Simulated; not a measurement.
Reactions of CH10BNSi2, SMILES `CN([SiH3])B[SiH3]`.

Gas-phase electronic energies from the program, PBE0-D4/def2-TZVP geometries. CCSD(T)/CBS is the MP2 limit (def2-TZVPP, def2-QZVPP) plus CCSD(T) − MP2 in def2-TZVPP, frozen cores. This one scheme is used for every species, atoms too. Open shells (•) are unrestricted, without spin–orbit coupling. Spin–orbit coupling would lower the free atoms: a little for B, C, Si. Bonds to Ge are less sure, by a few kJ/mol each and by 10 to 20 or more in all where they break to atoms, as the def2 sets lack core-valence functions. Scalar relativity is left out up to krypton. Each species was taken in one conformer, which may not be the lowest.

Order these by ΔE at CCSD(T)/CBS, lowest first. (Estimate.)
A. `CN([SiH3])B[SiH3]` → `CB(N)[SiH2][SiH3]`
B. `CN([SiH3])B[SiH3]` → `CNB[SiH3]` + `[SiH2]`
C. `CN([SiH3])B[SiH3]` + `F[SiH2][SiH3]` → `F[SiH2]B[SiH3]` + `CN([SiH3])[SiH3]`
D. `CN([SiH3])B[SiH3]` → `B[SiH2][SiH](C)N`
E. `CN([SiH3])B[SiH3]` + `[NH2][GeH2][OH]` → `[OH][GeH2][NH][SiH3]` + `CNB[SiH3]`
F. `CN([SiH3])B[SiH3]` + `OCS[SiH3]` → `[SiH3]OCS[SiH3]` + `BN(C)[SiH3]`
G. `CN([SiH3])B[SiH3]` → B• + C• + 10 H• + N• + 2 Si•
H. `CN([SiH3])B[SiH3]` + `NCF` → `FCN[SiH3]` + `BN(C)[SiH3]`

F (-102.9 kJ/mol), H (-60.2 kJ/mol), A (-50.8 kJ/mol), E (-34.5 kJ/mol), D (+60.1 kJ/mol), C (+100.2 kJ/mol), B (+264.9 kJ/mol), G (+5075.4 kJ/mol).

Largest T1 diagnostic: 0.014, for `[SiH2]`.

Wall times of runs on species here (3 to 13 atoms): CCSD(T)/def2-QZVPP single point, 2.1 s on 2 threads; PBE0-D4/def2-TZVP vibrational analysis (11 runs), 0.9 s to 3.8 min each on 2 to 4 threads. They ran on various Arm Neoverse and Intel Xeon processors (where recorded). Some hosts were shared, and the program was a development build.
